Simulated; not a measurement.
All-electron atom: W+ in [Xe] 4f14 5d4 6s1 (the NIST ground configuration). All-electron calculation, Dirac Kohn-Sham, LDA (Slater exchange, Perdew-Zunger correlation), spin-unpolarised, spherical densities, finite nucleus; open shells fill j = l - 1/2 first; Fermi nuclear charge, rms radius 5.3658 fm. Program: a radial shooting solver on a logarithmic mesh with Libxc functionals.

Unscreened Slater integrals over Kohn-Sham orbitals (eV). Large and small components are both included. Empty in this configuration: 5d5/2.

\begin{tabular}{lr}
integral & value \\ \hline
F0(5d3/2,5d3/2) & 12.769 \\
F2(5d3/2,5d3/2) & 6.4475 \\
F0(5d3/2,6s1/2) & 9.5838 \\
G2(5d3/2,6s1/2) & 2.7796 \\
F0(5d3/2,4f7/2) & 16.803 \\
F2(5d3/2,4f7/2) & 3.7190 \\
G3(5d3/2,4f7/2) & 1.2436 \\
G5(5d3/2,4f7/2) & 0.96107 \\
F0(5d3/2,4f5/2) & 16.828 \\
F2(5d3/2,4f5/2) & 3.6604 \\
G1(5d3/2,4f5/2) & 1.4026 \\
G3(5d3/2,4f5/2) & 1.2032 \\
F0(5d3/2,5d5/2) & 12.528 \\
F2(5d3/2,5d5/2) & 6.3142 \\
G2(5d3/2,5d5/2) & 6.3080 \\
G4(5d3/2,5d5/2) & 4.0989 \\
F0(6s1/2,6s1/2) & 8.2976 \\
F0(6s1/2,4f7/2) & 10.879 \\
G3(6s1/2,4f7/2) & 0.32191 \\
F0(6s1/2,4f5/2) & 10.888 \\
G3(6s1/2,4f5/2) & 0.31554 \\
F0(6s1/2,5d5/2) & 9.4957 \\
G2(6s1/2,5d5/2) & 2.9486 \\
F0(4f7/2,4f7/2) & 41.030 \\
F2(4f7/2,4f7/2) & 19.771 \\
F4(4f7/2,4f7/2) & 12.460 \\
F6(4f7/2,4f7/2) & 8.9801 \\
F0(4f7/2,4f5/2) & 41.346 \\
F2(4f7/2,4f5/2) & 19.929 \\
F4(4f7/2,4f5/2) & 12.561 \\
G2(4f7/2,4f5/2) & 19.852 \\
G4(4f7/2,4f5/2) & 12.515 \\
G6(4f7/2,4f5/2) & 9.0208 \\
F0(4f7/2,5d5/2) & 16.248 \\
F2(4f7/2,5d5/2) & 3.4591 \\
F4(4f7/2,5d5/2) & 1.5842 \\
G1(4f7/2,5d5/2) & 1.3117 \\
G3(4f7/2,5d5/2) & 1.1259 \\
G5(4f7/2,5d5/2) & 0.87265 \\
F0(4f5/2,4f5/2) & 41.668 \\
F2(4f5/2,4f5/2) & 20.094 \\
F4(4f5/2,4f5/2) & 12.668 \\
F0(4f5/2,5d5/2) & 16.270 \\
F2(4f5/2,5d5/2) & 3.4033 \\
F4(4f5/2,5d5/2) & 1.5475 \\
G1(4f5/2,5d5/2) & 1.2528 \\
G3(4f5/2,5d5/2) & 1.0865 \\
G5(4f5/2,5d5/2) & 0.84461 \\
F0(5d5/2,5d5/2) & 12.300 \\
F2(5d5/2,5d5/2) & 6.1985 \\
F4(5d5/2,5d5/2) & 4.0246 \\
\end{tabular}

Cost: the calculation behind this took 0.28 s (wall time) on one thread (processor not recorded).
